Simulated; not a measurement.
A set of 12 reactions (redistribution), with CCSD(T)/CBS values in kJ/mol:

```csv
reaction,ΔE
`[F][GeH]([SH])[Cl]` + `C=NCS[SiH3]` → `C=[N][GeH]([F])[Cl]` + `[SiH3]SCS`,35.3
`[SeH][SeH]` + `C[O][GeH2][AlH2]` → `C[O][GeH2][SeH]` + `[AlH2][SeH]`,-183.2
`C[SiH2]O[SiH2]Cl` + `C=C(F)[SiH](O)O` → `O[SiH](O)[SiH2]Cl` + `C=C(F)O[SiH2]C`,183.8
`[F][GeH]([SH])[Cl]` + `CN([SiH2]Cl)[SiH2]Cl` → `[SH][GeH]([Cl])[Cl]` + `CN([SiH2]F)[SiH2]Cl`,-51.3
`CN(C)[Si]F` + `NBF` → `F[Si]F` + `CN(C)BN`,-25.3
`C[SiH2][SiH2]O` + `C=N[SiH2]Br` → `C=N[SiH2][SiH2]O` + `C[SiH2]Br`,-5.1
`O[SiH](F)[SeH]` + `C[Te]C(F)(F)F` → `C[Te][SiH](O)F` + `FC(F)(F)[SeH]`,28.3
`B[SiH](C)CC` + `N=[CH][Al]([F])[SH]` → `[BH2][Al]([SH])[CH]=N` + `CC[SiH](C)F`,48.8
`[SiH3]NBS` + `O[SiH](F)C[SiH3]` → `[SiH3]BN[SiH3]` + `O[SiH](F)CS`,154.3
`F[SiH2]C[TeH]` + `C[NH][GeH3]` → `F[SiH2][GeH3]` + `CNC[TeH]`,67.7
`CBI` + `F[Si](F)(F)Br` → `CB(F)I` + `F[SiH](F)Br`,7.2
`[F][Sn]([F])([F])[SH]` + `COB(S)S` → `C[O][Sn]([F])([F])[F]` + `SB(S)S`,105.5
```

Gas-phase electronic energies from the program, PBE0-D4/def2-TZVP geometries. CBS: MP2 limit from def2 TZ/QZ plus the TZ coupled-cluster correction, frozen cores. This one scheme is used for every species. Functionals use def2-TZVPP. Elements past krypton have def2 core potentials. For Br, Ge, I, Se, Sn, Te outer-core shells are correlated without core-valence functions, which leaves a few kJ/mol of doubt a bond. Scalar relativity is left out up to krypton. One conformer a species, not always the lowest.

Problem. Give the mean, mean absolute and largest difference (level minus CCSD(T)/CBS, kJ/mol) for: PBE-D4, r2SCAN-D4, PBE0-D4, ωB97X-V, B2PLYP, r2SCAN, PBE0, MP2/def2-TZVPP, SCS-MP2/def2-TZVPP, MP2/def2-QZVPP, SCS-MP2/def2-QZVPP, HF/CBS(def2), MP2/CBS(def2), CCSD/CBS(def2). (Estimate.)

Solution. The calculation gave: 
| level | mean | mean absolute | largest |
| --- | --- | --- | --- |
| PBE-D4 | -4.2 | 10.7 | -37.6 |
| r2SCAN-D4 | -0.6 | 5.5 | -18.0 |
| PBE0-D4 | -2.5 | 8.0 | -29.1 |
| ωB97X-V | -1.2 | 4.6 | -15.9 |
| B2PLYP | 0.2 | 3.0 | -6.0 |
| r2SCAN | -0.6 | 5.6 | -18.5 |
| PBE0 | -2.5 | 8.2 | -30.6 |
| MP2/def2-TZVPP | 1.0 | 4.3 | -12.7 |
| SCS-MP2/def2-TZVPP | 1.1 | 3.0 | 6.8 |
| MP2/def2-QZVPP | 1.2 | 4.1 | -11.8 |
| SCS-MP2/def2-QZVPP | 1.3 | 2.9 | 8.4 |
| HF/CBS(def2) | 2.5 | 5.8 | 14.9 |
| MP2/CBS(def2) | 1.1 | 4.2 | -12.4 |
| CCSD/CBS(def2) | 0.5 | 1.0 | 3.0 |

The largest T1 diagnostic in the set is 0.015, for `F[Si]F` (customary mark 0.02).

CCSD(T)/CBS is a level of theory with its own doubt, and the functionals carry their triple-zeta basis error, so these figures describe this set and don't rank the functionals.

Wall-clock times of runs on species here (3 to 16 atoms): PBE-D4/def2-TZVPP single point (47 runs), 0.45 to 6 s each on 2 to 4 threads, plus one NVIDIA H100 GPU for 3 of the runs; wB97X-V/def2-TZVPP single point (47 runs), 1.1 to 18 s each on 2 to 4 threads, plus one NVIDIA H100 GPU for 3 of the runs; MP2/def2-QZVPP single point (42 runs), 3.6 to 50 s each on 2 to 4 threads, plus one NVIDIA H100 GPU for 5 of the runs; PBE0-D4/def2-TZVP vibrational analysis (33 runs), 4.3 s to 5.6 min each on 2 to 4 threads, plus one NVIDIA H100 GPU for one of the runs. They ran on various AMD EPYC, Arm Neoverse and Intel Xeon processors (where recorded). Some hosts and some GPUs were shared with other jobs. The program was a development build.
